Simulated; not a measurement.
BCl₃, charge -1, doublet, geometry from GFN2-xTB (a state made from the parent by changing its charge; the spin is typed, not shown lowest) (a gas-phase anion, which may not be bound at this level); B3LYP/6-31G run with an electronic-structure code.

This input is right and runs as meant.

The program was given this input:
Input:
```yaml
crystal:
  periodic: [false, false, false]
  atoms:
    - {symbol: B, position_ang: [0.00409589, 0.01392452, 0.00870572]}
    - {symbol: Cl, position_ang: [1.75461390, -0.24874663, -0.43087965]}
    - {symbol: Cl, position_ang: [-0.68171649, -0.74958120, 1.51644082]}
    - {symbol: Cl, position_ang: [-1.07410209, 0.99423238, -1.08812167]}
basis:
  gaussian:
    orbitals: 6-31G
hamiltonian:
  xc: b3lyp
total_charge: -1
magnetization: {spin_polarized: true, initial_magnetization: 1}
```

It converges to -1405.49859 Eh.

Edit:
```diff
 total_charge: -1
-magnetization: {spin_polarized: true, initial_magnetization: 1}
```

Q: Predict the outcome of the edited job.

A: The magnetization block was left out for an open shell. The run ends without an error, but with the result of another method (restricted open-shell): -1405.49757 Eh against -1405.49859 Eh for the correct input (0.64 kcal/mol).

Edit:
Input:
```diff
   gaussian:
-    orbitals: 6-31G
+  orbitals: 6-31G
 hamiltonian:
```

Q: What does the program do after this edit?

A: The block under gaussian lost its indent. The program stops before any SCF cycle: `Error: YAML parse error: error: line 9 column 11: 'gaussian:' is empty; name the basis at 'orbitals', or remove the key`.

Edit:
```diff
 total_charge: -1
-magnetization: {spin_polarized: true, initial_magnetization: 1}
+magnetization: {spin_polarized: true, initial_magnetization: 3}
```

Q: Predict the outcome of the edited job.

A: 3 unpaired electrons were typed, another state of the same parity. The run ends without an error, but with the wrong result: -1405.21973 Eh against -1405.49859 Eh for the correct input (175.0 kcal/mol). Signs: <S^2> 3.75 in place of 0.75.
